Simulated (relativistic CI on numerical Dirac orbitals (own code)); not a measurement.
Radial Dirac CI calculation of Nb12+.

Command:

```sh
python run_levels.py task.json out
```

Input:

```
atom Nb  Z=41  charge=12  electrons=29
nucleus A=93  rms_radius_fm=4.3240
hamiltonian dirac-coulomb  breit=off  qed=on  c_scale=1
orbitals kli  potential=per-configuration
slater_scale 1.2
correlation none
mixing on
grid step=0.0125 r_max=11.5
scf mixing=0.4 start=green max_iterations=150 tolerance=2e-08 node_fill=0
configurations
  [Ar] 3d10 4s
  [Ar] 3d10 4p
  [Ar] 3d10 4d
end
```

Output:

```
SCF 1: [Ar] 3d10 4s
 iter      energy (Ha)   residual   last orbital (Ha)
    1     -3708.855795   4.32e+00    -15.74510
    2     -3757.412095   2.12e+00    -12.57546
    3     -3771.327845   2.38e-01    -10.03837
    4     -3771.600097   2.02e-01    -10.09408
    5     -3771.734154   1.16e-02     -9.84090
    6     -3771.735514   6.74e-04     -9.83409
    7     -3771.735534   4.81e-04     -9.83145
    8     -3771.735515   1.95e-05     -9.83175
    9     -3771.735515   6.29e-06     -9.83174
   10     -3771.735515   3.19e-08     -9.83173
   11     -3771.735515   1.22e-08     -9.83173
SCF 2: [Ar] 3d10 4p
 iter      energy (Ha)   residual   last orbital (Ha)
    1     -3707.443747   4.33e+00    -14.51897
    2     -3756.316827   2.12e+00    -11.33321
    3     -3770.247695   2.36e-01     -8.90012
    4     -3770.523545   1.98e-01     -8.95064
    5     -3770.649702   1.05e-02     -8.71377
    6     -3770.650850   6.55e-04     -8.70832
    7     -3770.650883   4.63e-04     -8.70569
    8     -3770.650867   3.04e-05     -8.70594
    9     -3770.650868   6.79e-06     -8.70592
   10     -3770.650868   7.24e-08     -8.70592
   11     -3770.650868   1.99e-08     -8.70592
SCF 3: [Ar] 3d10 4d
 iter      energy (Ha)   residual   last orbital (Ha)
    1     -3705.215424   4.34e+00    -12.70927
    2     -3754.614198   2.12e+00     -9.48116
    3     -3768.586347   2.34e-01     -7.21629
    4     -3768.870201   1.87e-01     -7.28092
    5     -3768.979515   8.91e-03     -7.07353
    6     -3768.980469   7.70e-04     -7.06940
    7     -3768.980533   4.74e-04     -7.06676
    8     -3768.980517   3.56e-05     -7.06700
    9     -3768.980518   6.95e-06     -7.06698
   10     -3768.980519   1.47e-07     -7.06698
   11     -3768.980519   3.58e-08     -7.06698
   12     -3768.980519   2.81e-11     -7.06698
orbital energies (Ha): 2p1/2 -97.9666  2p3/2 -94.4464  3s -25.2224  3p1/2 -22.2224  3p3/2 -21.6408  3d3/2 -16.3546  3d5/2 -16.2446  4s -9.8317
configuration averages (Ha): Dirac-Coulomb, Breit, QED
  4s                           -3771.735515    0.000000    1.491840
  4p                           -3770.650868    0.000000    1.488841
  4d                           -3768.980519    0.000000    1.488729
levels: no., configuration, term, J, E (cm-1), weight
   1 4s                     2S   1/2              0.0  1.00
   2 4p                     2P*  1/2         219554.6  1.00
   3 4p                     2P*  3/2         246312.1  1.00
   4 4d                     2D   3/2         601305.4  1.00
   5 4d                     2D   5/2         605738.8  1.00
lowest total energy -3770.243675 Ha
end: converged
```

Against the reference input this run has: Slater scale 1.2, node fill of the KLI weights 0, Breit term off. The reference run ends at -3768.031010 Ha with Breit and QED terms.
